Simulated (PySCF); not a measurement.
# Magnetic susceptibility: `InChI=1S/C5H11P.Al.3H/c1-6(2)5-3-4-5;;;;/h5H,3-4H2,1-2H3;;;;`

Geometry:
```csv
atom,x (Å),y (Å),z (Å)
C1,-0.663,-1.958,-0.893
P2,-0.550,-0.286,-0.137
C3,-1.727,-0.431,1.254
Al4,-0.956,1.953,-1.136
C5,1.052,-0.349,0.714
C6,1.705,0.986,0.938
C7,2.247,0.065,-0.098
H8,-0.530,-2.734,-0.141
H9,0.106,-2.054,-1.658
H10,-1.639,-2.064,-1.363
H11,-1.674,0.483,1.842
H12,-2.735,-0.528,0.852
H13,-1.496,-1.292,1.882
H14,0.383,2.210,-1.916
H15,-2.250,1.555,-1.932
H16,-1.164,2.692,0.244
H17,1.180,-1.123,1.465
H18,1.163,1.860,0.592
H19,2.269,1.139,1.846
H20,3.189,-0.431,0.088
H21,2.082,0.326,-1.135
```

The calculation used GIAO B3LYP/pcSseg-1 magnetisability, rotational g tensor and spin-rotation constants, non-relativistic, gas phase (PySCF). Geometry: GFN2-xTB.

Q: How diamagnetic is it, and how anisotropic?

A: Isotropic -1709 × 10⁻³⁰ J/T², or -102.9 × 10⁻⁶ cm³/mol; principal values -1802, -1666, -1658 × 10⁻³⁰ J/T², anisotropy 140 × 10⁻³⁰ J/T² (root of half the summed squared differences of the principal values). The susceptibility is in cgs units.

Q: Split it along the inertial axes a, b, c into diamagnetic and paramagnetic parts about the centre of mass, with the quadrupole moment.

A: 
```
axis  χ (10⁻⁶ cm³/mol)  diamagnetic (10⁻⁶ cm³/mol)  paramagnetic (10⁻⁶ cm³/mol)  summed x² of all electrons (Å²)  quadrupole Θ (D Å)
   a            -106.6                      -879.1                        772.5                            153.5               -1.46
   b            -100.9                      -945.0                        844.2                            137.9               +0.17
   c            -101.2                     -1236.2                       1135.0                             69.3               +1.29
```
Anisotropies 2χaa − χbb − χcc = -11.2 and 2χbb − χaa − χcc = +6.2 × 10⁻⁶ cm³/mol. Θ is traceless in Buckingham's convention.

Q: And the rotational g tensor?

A: 
```
axis  rotational constant (GHz)        g  nuclear part  electronic part
   a                     1.7096  -0.0050        0.6155          -0.6204
   b                     1.5514  -0.0094        0.6058          -0.6153
   c                     1.1206  -0.0070        0.5906          -0.5975
```
Asymmetric top; isotopes 27Al, 12C, 1H, 31P; no vibrational averaging.

Timing: the PySCF run behind this (21 atoms in its input) needed 33 s on one thread of Arm Neoverse V2, with a peak memory of 0.94 GiB. The host was shared with other jobs.
